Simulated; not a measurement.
A set of 12 reactions (redistribution), with CCSD(T)/CBS values in kJ/mol:

| reaction | ΔE |
| --- | --- |
| `[CH3][GeH2][Se]C` + `C[S][AlH2]` → `C[S][GeH2][CH3]` + `C[Se][AlH2]` | 3.6 |
| `O[SiH2][SiH2]F` + `BCC[SiH2]Cl` → `F[SiH2]C[SiH2]Cl` + `BC[SiH2]O` | -103.6 |
| `OB([SiH3])CF` + `Cl[SiH]1O[SiH2]1` → `[SiH3][SiH]1O[SiH2]1` + `OB(Cl)CF` | -2.1 |
| `[NH2][Sn][Cl]` + `[CH3][Zn-]1[O]C(C(F)(F)F)=CC(C(F)(F)F)=[O+]1` → `FC(F)(F)C1=CC(C(F)(F)F)=[O+][Sn-]([Cl])[O]1` + `[CH3][Zn][NH2]` | 14.6 |
| `[CH3][In]([OH])[OH]` + `F[SiH]1CO1` → `[OH][In]([OH])[F]` + `C[SiH]1CO1` | 81.6 |
| `C[SiH]([SiH3])[SbH2]` + `[SiH3]I` → `C[SiH]([SiH3])[SiH3]` + `[SbH2][I]` | 32.3 |
| `[CH3][In]([CH3])[NH2]` + `CC1=CC(C(F)(F)F)=[O+][Ti-]([OH])([OH])([OH])[O]1` → `CC1=CC(C(F)(F)F)=[O+][In-]([CH3])([CH3])[O]1` + `[NH2][Ti]([OH])([OH])[OH]` | -32.9 |
| `CC1=CC(C)=[O+][B-](Cl)(Cl)O1` + `O[B](F)[GeH3]` → `Cl[B](Cl)[GeH3]` + `CC1=CC(C)=[O+][B-](O)(F)O1` | 33.6 |
| `F[SiH2]OC[SiH3]` + `[O]=[Nb]([OH])([Cl])[Cl]` → `O[SiH2]OC[SiH3]` + `[O]=[Nb]([F])([Cl])[Cl]` | 32.1 |
| `[NH2][Sn][Cl]` + `CC(C)OB(S)Cl` → `CC(C)[O][Sn][Cl]` + `NB(S)Cl` | -5.7 |
| `C[C@H]1N[Si@H]1C` + `[CH2]1[AlH][SiH2]1` → `CC1N[SiH2]1` + `C[SiH]1[CH2][AlH]1` | 9.5 |
| `NB(N)Cl` + `C=N[SiH2]O[SiH3]` → `NB(Cl)O[SiH3]` + `C=N[SiH2]N` | 41.2 |

Computed with an electronic-structure code on PBE0-D4/def2-TZVP structures; ΔE is electronic, products minus reactants. CCSD(T)/CBS is the MP2 limit (def2-TZVPP, def2-QZVPP) plus CCSD(T) − MP2 in def2-TZVPP, frozen cores. This one scheme is used for every species. DFT in def2-TZVPP. B3LYP here is the variant with VWN-RPA as its local correlation; programs differ in this. Elements past krypton have def2 core potentials. For Ge, I, In, Nb, Sb, Se, Sn, Ti outer-core shells are correlated without core-valence functions, which leaves a few kJ/mol of doubt a bond. Scalar relativity is left out up to krypton. Each species was taken in one conformer, which may not be the lowest.

Give the mean, mean absolute and largest difference (level minus CCSD(T)/CBS, kJ/mol) for: PBE-D4, B3LYP-D4, ωB97M-V, PBE, B3LYP, HF/def2-TZVPP, MP2/def2-TZVPP, SCS-MP2/def2-TZVPP, CCSD(T)/def2-TZVPP, HF/def2-QZVPP, MP2/def2-QZVPP, HF/CBS(def2), MP2/CBS(def2), CCSD/CBS(def2). (Estimate.)

The calculation gave: 
```csv
level,mean,mean absolute,largest
PBE-D4,-3.6,6.2,-13.4
B3LYP-D4,-1.5,3.8,-10.4
ωB97M-V,-0.6,2.1,-5.7
PBE,-3.2,5.6,12.8
B3LYP,-0.9,3.7,-13.2
HF/def2-TZVPP,3.3,6.5,33.6
MP2/def2-TZVPP,0.0,3.7,11.5
SCS-MP2/def2-TZVPP,0.3,2.1,5.4
CCSD(T)/def2-TZVPP,0.5,2.2,5.6
HF/def2-QZVPP,3.2,6.4,32.9
MP2/def2-QZVPP,-0.3,3.9,10.1
HF/CBS(def2),3.1,6.4,32.8
MP2/CBS(def2),-0.5,4.5,-11.9
CCSD/CBS(def2),0.7,1.3,4.0
```

The largest T1 diagnostic in the set is 0.024, for `[NH2][Ti]([OH])([OH])[OH]` (customary mark 0.02).

CCSD(T)/CBS is a level of theory with its own doubt, and the functionals carry their triple-zeta basis error, so these figures describe this set and don't rank the functionals.

Wall times of runs on species here (4 to 23 atoms): PBE-D4/def2-TZVPP single point (47 runs), 1.1 to 14 s each on 2 to 11 threads, plus one NVIDIA H100 GPU for 8 of the runs; B3LYP-D4/def2-TZVPP single point (47 runs), 1.6 to 14 s each on 2 to 11 threads, plus one NVIDIA H100 GPU for 8 of the runs; wB97M-V/def2-TZVPP single point (47 runs), 3.4 to 31 s each on 2 to 11 threads, plus one NVIDIA H100 GPU for 8 of the runs; MP2/def2-QZVPP single point (42 runs), 4.8 to 54 s each on 2 to 11 threads, plus one NVIDIA H100 GPU for 8 of the runs; PBE0-D4/def2-TZVP relaxation (47 runs), 7.5 s to 3.2 min each on 2 to 11 threads, plus one NVIDIA H100 GPU for 8 of the runs; PBE0-D4/def2-TZVP vibrational analysis (35 runs), 22 s to 8.7 min each on 2 to 11 threads, plus one NVIDIA H100 GPU for one of the runs. They ran on various AMD EPYC, Arm Neoverse and Intel Xeon processors (where recorded). Some hosts and some GPUs were shared, and the program was a development build.
